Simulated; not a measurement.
Calculated with an electronic-structure code (gas phase, PBE0-D4/def2-TZVP geometries, no zero-point term in ΔE). CCSD(T)/CBS is the MP2 limit (def2-TZVPP, def2-QZVPP) plus CCSD(T) − MP2 in def2-TZVPP, frozen cores. DFT in def2-TZVPP. Elements past krypton have def2 core potentials. For Br, Hf, Ti outer-core shells are correlated without core-valence functions, which leaves a few kJ/mol of doubt a bond. Scalar relativity is left out up to krypton. One conformer a species, not always the lowest.

Reaction (redistribution): `FC(F)(F)C[O][Hf]([F])([F])[F]` + `[F][Ti]([F])([F])[Br]` → `[F][Hf]([F])([F])[Br]` + `FC(F)(F)C[O][Ti]([F])([F])[F]`

```json
{"species": "`FC(F)(F)C[O][Hf]([F])([F])[F]`", "r2SCAN-D4 energy (Eh)": "-800.11338"}
{"species": "`[F][Ti]([F])([F])[Br]`", "r2SCAN-D4 energy (Eh)": "-3723.43989"}
{"species": "`[F][Hf]([F])([F])[Br]`", "r2SCAN-D4 energy (Eh)": "-2922.08724"}
{"species": "`FC(F)(F)C[O][Ti]([F])([F])[F]`", "r2SCAN-D4 energy (Eh)": "-1601.46916"}
```

(1) Work out ΔE.

Largest T1 diagnostic among the species: 0.022, so the coupled-cluster value is less sure than usual.

## Answers

(1) ΔE = (-2922.08724) + (-1601.46916) − (-800.11338) − (-3723.43989) = -0.00313 Eh = -2.0 kcal/mol. CCSD(T)/CBS gives -2.5 kcal/mol.

In def2-TZVPP, CCSD(T) changes the Hartree–Fock value by +2.1 kcal/mol (the triples alone add +0.7 kcal/mol) and MP2 changes it by +3.0 kcal/mol. Leaving LDA and LC-ωPBE aside and taking each functional with its dispersion term where it has one, the values, not all of them listed here, spread over 1.5 kcal/mol, from ωB97X-V to B2PLYP. From BLYP to BHLYP (50 % exact exchange), in def2-TZVPP and without D4, ΔE moves by −1.5 kcal/mol.

Wall-clock times of runs on species here (5 to 12 atoms): LC-wPBE/def2-TZVPP single point (3 runs), 2.6 to 8.1 s each on 2 to 4 threads, plus one NVIDIA H100 GPU for 2 of the runs; CCSD(T)/def2-TZVPP single point (4 runs), 24 s to 3.7 min each on 2 to 4 threads, plus one NVIDIA H100 GPU for 2 of the runs. They ran on AMD EPYC 7R13 or Arm Neoverse V1 (where recorded). Some hosts and some GPUs were shared with other jobs. The program was a development build.
